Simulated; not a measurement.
```yaml
crystal:
  periodic: [false, false, false]
  atoms:
    - {symbol: Ga, position_ang: [1.306427, -0.693989, -2.062238]}
    - {symbol: Ga, position_ang: [1.128285, -0.716943, 2.342401]}
    - {symbol: Ga, position_ang: [-1.558264, 1.112661, 1.464435]}
    - {symbol: Ga, position_ang: [-1.286566, -1.680511, -2.289371]}
    - {symbol: P, position_ang: [0.918568, 0.755226, -0.109687]}
    - {symbol: P, position_ang: [1.007581, 1.749146, 1.732094]}
    - {symbol: P, position_ang: [-0.453022, -1.146902, 0.093294]}
    - {symbol: P, position_ang: [-1.062999, 0.621311, -1.170927]}
basis:
  gaussian: {orbitals: def2-TZVP, initial_orbitals: start.molden}
hamiltonian: {xc: {name: wB97X-V}}
scf: {omitted_lower_state_checks: [starts]}
output: {orbitals: {seedname: orbitals}}
```

The file start.molden holds the orbitals of an earlier run on this structure, at another level or in another basis.

```sh
$ dft run in.yaml --threads 4 --pin off --events-out ev --progress --plain --max-ram 4787MiB
```

(1) Does this run fit into the memory that it is given?

Answers

(1) No. It has 340 basis functions, and the program plans for 6 GiB where 5 GiB are given.

Run time: the wB97X-V/def2-TZVP single point behind this (8 atoms in its input) lasted 7.5 s of wall time on 4 threads of Arm Neoverse V2. The host was shared with other jobs. The program was a development build.
